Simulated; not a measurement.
Program: an electronic-structure code.

The input (input.yaml):

```yaml
accuracy: low
crystal:
  lattice:
    - [9.864, 0.0, 0.0]
    - [-4.932, 8.542475, 0.0]
    - [0.0, 0.0, 13.0]
  atoms:
    - { symbol: C, position: [0.00496912, -0.00765542, 0.0665378] }
    - { symbol: C, position: [0.17205889, 0.08129777, 0.06104522] }
    - { symbol: C, position: [0.00757469, 0.25152549, 0.06808018] }
    - { symbol: C, position: [0.17239796, 0.33424117, 0.07572272] }
    - { symbol: C, position: [0.00183514, 0.49585801, 0.08361731] }
    - { symbol: C, position: [0.16855063, 0.58100378, 0.08587614] }
    - { symbol: C, position: [0.00189051, 0.74996572, 0.07074812] }
    - { symbol: C, position: [0.16858605, 0.82930097, 0.06701432] }
    - { symbol: C, position: [0.25417405, -0.00188952, 0.06727341] }
    - { symbol: C, position: [0.42049691, 0.08109284, 0.07214788] }
    - { symbol: C, position: [0.24663358, 0.24470847, 0.06514266] }
    - { symbol: C, position: [0.41631917, 0.33815698, 0.07959645] }
    - { symbol: C, position: [0.25446098, 0.49678289, 0.08565232] }
    - { symbol: C, position: [0.41859308, 0.58680418, 0.0910294] }
    - { symbol: C, position: [0.24763148, 0.74726488, 0.08228568] }
    - { symbol: C, position: [0.41376015, 0.8371296, 0.09967439] }
    - { symbol: C, position: [0.50381955, -0.0040723, 0.08341842] }
    - { symbol: C, position: [0.66859316, 0.08117414, 0.07793768] }
    - { symbol: C, position: [0.50630865, 0.25242709, 0.07501133] }
    - { symbol: C, position: [0.67197373, 0.33343569, 0.08268463] }
    - { symbol: C, position: [0.49862834, 0.50603904, 0.08012609] }
    - { symbol: C, position: [0.66793321, 0.58355494, 0.08596617] }
    - { symbol: C, position: [0.50088028, 0.75451093, 0.09598611] }
    - { symbol: C, position: [0.66685944, 0.83568111, 0.0954557] }
    - { symbol: C, position: [0.75092198, 4.215e-05, 0.08496092] }
    - { symbol: C, position: [0.9207323, 0.07953003, 0.07098966] }
    - { symbol: C, position: [0.75657469, 0.24996991, 0.07763526] }
    - { symbol: C, position: [0.92171933, 0.33106541, 0.07516518] }
    - { symbol: C, position: [0.74848355, 0.49806106, 0.08582581] }
    - { symbol: C, position: [0.91696478, 0.58057448, 0.0756958] }
    - { symbol: C, position: [0.74259588, 0.74505737, 0.08529949] }
    - { symbol: C, position: [0.9165033, 0.82941869, 0.0710866] }
basis:
  ecutwfc: 420.0
kpoints:
  mp_grid: { grid: [2, 2, 1] }
hamiltonian:
  xc: pbe
  dispersion: d3bj
  pseudopotentials: { kind: paw, paw: { folder: soft_1 } }
scf:
  occupations: { method: fermi_dirac, width: 0.05 }
  lower_state_search: "off"
  max_iter: 87
md:
  timestep: 1.5
  n_steps: 25
  ensemble: nvt_langevin
  initial_velocities: maxwell_boltzmann
  seed: 508754
```

Launched with:

```bash
$ dft run input.yaml --threads 2 --pin off --max-ram 5120MiB --backend cpu --events-out ev --progress --plain --runs-dir out
```

Task: What happens when this is run?

Result: The program refused the input.

```
Error: invalid value for `md.temperature`: is required — the nvt_* ensembles, npt_langevin and the maxwell_boltzmann velocity draw need a target temperature in K
```

The PBE-D3(BJ) dynamics run behind this (32 atoms in its input) lasted 0.03 s of wall time on 2 threads of Arm Neoverse V1. The host was shared, and the program was a development build.
